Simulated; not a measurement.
The mendelevium ion Md9+, configuration [Rn] 5f6.

All-electron calculation, Dirac Kohn-Sham, LDA (Slater exchange, Perdew-Wang correlation), spin-unpolarised, spherical densities, point nucleus; open shells fill j = l - 1/2 first. Program: a radial shooting solver on a logarithmic mesh with Libxc functionals.

Energy parts (eV):
part                       energy
total                  -974683.89
kinetic                1274249.73
electron-nucleus      -2577618.81
Hartree                 343606.73
exchange-correlation    -14921.54

Orbitals (lengths in bohr, moments of r in powers of bohr):
orbital	occ.	eigenvalue (eV)	<1/r>
1s1/2	2	-146296.4	148.0
2s1/2	2	-28473.53	38.24
2p1/2	2	-27528.03	38.04
2p3/2	4	-21365.11	25.41
3s1/2	2	-7513.514	13.70
3p1/2	2	-7086.626	13.56
3p3/2	4	-5631.994	10.20
3d3/2	4	-4986.963	10.11
3d5/2	6	-4710.208	9.507
4s1/2	2	-2130.664	5.870
4p1/2	2	-1934.006	5.746
4p3/2	4	-1536.610	4.591
4d3/2	4	-1233.842	4.423
4d5/2	6	-1163.838	4.210
4f5/2	6	-764.8187	3.977
4f7/2	8	-745.2195	3.898
5s1/2	2	-614.2082	2.684
5p1/2	2	-532.3754	2.570
5p3/2	4	-426.1425	2.132
5d3/2	4	-307.2666	1.931
5d5/2	6	-291.1143	1.848
6s1/2	2	-200.8261	1.226
6p1/2	2	-172.2991	1.135
5f5/2	6	-155.0477	1.475
5f7/2	0	-152.0261	1.446
6p3/2	4	-147.8640	0.9695

The highest occupied level is 6p3/2 at -147.86 eV. The configuration is held as typed, so some empty levels lie below it. The density falls to 0.001 e/bohr^3 at r = 2.69 bohr. Summed over all electrons, <r^2> = 32.25 bohr^2, which gives a Langevin (diamagnetic) susceptibility term of -25.5 x 10^-6 cm^3/mol.

The calculation behind this took 0.26 s of wall time on one thread (processor not recorded).
